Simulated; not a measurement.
Reaction (redistribution): `[OH][Ga]([F])[CH2][SiH3]` + `F[SiH]1C=C1` → `[OH][GaH][CH2][SiH3]` + `F[Si]1(F)C=C1`

Computed with an electronic-structure code on PBE0-D4/def2-TZVP structures; ΔE is electronic, products minus reactants. CCSD(T)/CBS is the MP2 limit (def2-TZVPP, def2-QZVPP) plus CCSD(T) − MP2 in def2-TZVPP, frozen cores. Functionals use def2-TZVPP. B3LYP here is the variant with VWN-RPA as its local correlation; programs differ in this. For Ga outer-core shells are correlated without core-valence functions, which leaves a few kJ/mol of doubt a bond. Scalar relativity is left out up to krypton. Each species was taken in one conformer, which may not be the lowest.

```
             level  ΔE (kcal/mol)
            PBE-D4           -8.5
         r2SCAN-D4           -9.9
             B3LYP           -8.8
     HF/def2-TZVPP          -10.1
    MP2/def2-TZVPP           -9.0
   CCSD/def2-TZVPP           -9.8
SCS-MP2/def2-QZVPP           -9.2
      HF/CBS(def2)          -10.2
```

Question: What does CCSD(T)/CBS give? (Estimate.)

Answer: the program gave: -10.3 kcal/mol. The listed levels differ from it by 1.8, 0.4, 1.5, 0.2, 1.3, 0.5, 1.1, 0.1 kcal/mol.

Largest T1 diagnostic among the species: 0.014.

From PBE to PBE0 (25 % exact exchange), in def2-TZVPP and without D4, ΔE moves by −1.1 kcal/mol.

CCSD(T)/CBS has its own doubt, a few kJ/mol and more with outer-core shells, so smaller differences from it don't rank the levels.

Wall times of runs on species here (7 to 11 atoms): PBE-D4/def2-TZVPP single point (4 runs), 1.2 to 11 s each on 2 to 4 threads; PBE0-D4/def2-TZVP vibrational analysis (2 runs), 44 s to 6.1 min each on 2 threads. They ran on various AMD EPYC, Arm Neoverse and Intel Xeon processors. The hosts were shared with other jobs. The program was a development build.
